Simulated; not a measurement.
Results of a calculation; reference values are marked as such.
The carbon ion C2+, configuration [He] 2s1.5 3s0.5 (fractional occupations, a model configuration).

Level of theory: scalar-relativistic Kohn-Sham, r2SCAN, spin-polarised, spherical densities, finite nucleus; open shells are filled with parallel spins first; meta-GGA in the generalised Kohn-Sham scheme; Fermi nuclear charge, rms radius 2.4702 fm (a radial shooting solver on a logarithmic mesh with Libxc functionals).

Energy parts (hartree):
| part | energy |
|---|---|
| total | -35.97092 |
| kinetic | 35.92690 |
| electron-nucleus | -78.90811 |
| Hartree | 11.24815 |
| exchange-correlation | -4.23786 |

Orbitals (lengths in bohr, moments of r in powers of bohr; <r^-3> diverges for s and p1/2; r(max) is where P^2 peaks):
| orbital | occ. | eigenvalue (hartree) | r(max) | <r^4> | <r^-3> | <r> |
|---|---|---|---|---|---|---|
| 1s up | 1 | -11.73506 | 0.1737 | 0.02515 | - | 0.2686 |
| 1s down | 1 | -11.71681 | 0.1740 | 0.02498 | - | 0.2688 |
| 2s up | 1 | -1.66184 | 1.104 | 7.338 | - | 1.322 |
| 2s down | 0.5 | -1.57584 | 1.120 | 7.977 | - | 1.352 |
| 3s up | 0.5 | -0.52042 | 3.370 | 321.4 | - | 3.643 |

The highest occupied level is 3s up at -14.161 eV. The spin density at the nucleus is 2.871 e/bohr^3 (1s 0.178, 2s 2.328, 3s 0.365). The electron density at the nucleus is 131.3 e/bohr^3 (large components only). Summed over all electrons, <r^2> = 10.79 bohr^2, which gives a Langevin (diamagnetic) susceptibility term of -8.54 x 10^-6 cm^3/mol. The density falls to 0.001 e/bohr^3 at r = 3.76 bohr.

Time and hardware: the run behind this took 0.13 s of wall time on one thread (processor not recorded).
